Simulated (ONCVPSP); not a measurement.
## Configuration tests for Lr (Z = 103) (ONCV)

- Element: Lr (Z = 103)
- Generator: ONCVPSP 4.0.1
- Type: optimised norm-conserving Vanderbilt (ONCV)
- Functional: PBE
- Relativity: scalar-relativistic
- Frozen core: [Xe] 4f14 5d10
- Valence charge: 25
- Reference configuration: 5f14 6s2 6p6 7s1.75 7p1.25
- Partial waves: 6s+7s: rc 1.70 bohr, ncon 3, nbas 6, qcut 5.3 1/bohr, 2 projectors; 6p+7p: rc 2.85 bohr, ncon 4, nbas 8, qcut 3.8 1/bohr, 2 projectors; d scattering state at 0.02 Ha: rc 2.70 bohr, ncon 3, nbas 6, qcut 4 1/bohr, 2 projectors, debl 3.4 Ha; 5f: rc 1.30 bohr, ncon 4, nbas 9, qcut 15.9 1/bohr, 2 projectors, debl 0.6 Ha
- Local potential: polynomial inside 1.20 bohr (lpopt 5, dvloc0 6 Ha)
- Core correction: Teter function, fcfact 4.75, rcfact 1.2

In the d channel the program set the typed energies aside and used -0.121, 3.279 Ha.

Energies are relative to the spin-unpolarised reference configuration 5f14 6s2 6p6 7s1.75 7p1.25; without spin polarisation the order of configurations can differ from experiment.

```csv
valence configuration,charge,ΔE all-electron (eV),error AE − PS (meV)
5f14 6s2 6p6 7s2 7p1,0,-1.181,+0.6
5f14 6s2 6p6 6d1 7s1 7p0,+1,6.213,-12
```

What are ΔE and the potential's error for 5f14 6s2 6p6 7s1 7p0?

ΔE = 17.499 eV all-electron; the error (AE − PS) is -13 meV.

What are ΔE and the potential's error for 5f14 6s2 6p6 7s2 7p0?

ΔE = 2.681 eV all-electron; the error (AE − PS) is -2.0 meV.

Levels in the configuration 5f14 6s2 6p6 7s2 7p0:

| level | all-electron (eV) | pseudo (eV) |
| --- | --- | --- |
| 5f | -19.717 | -19.720 |
| 6s | -79.081 | -79.083 |
| 6p | -37.733 | -37.739 |
| 7s | -11.472 | -11.472 |

Note: ghosts flagged at negative energy: p at -8794.4 eV; GHOST(+) flagged for s at 65.2 eV, d at 348.6 eV. A true bound ghost makes a file unfit for plane-wave use.

Timing: the ONCVPSP run behind this needed 16 s on one thread (processor not recorded). Command: `oncvpsp.x < Lr.dat > Lr.out`.
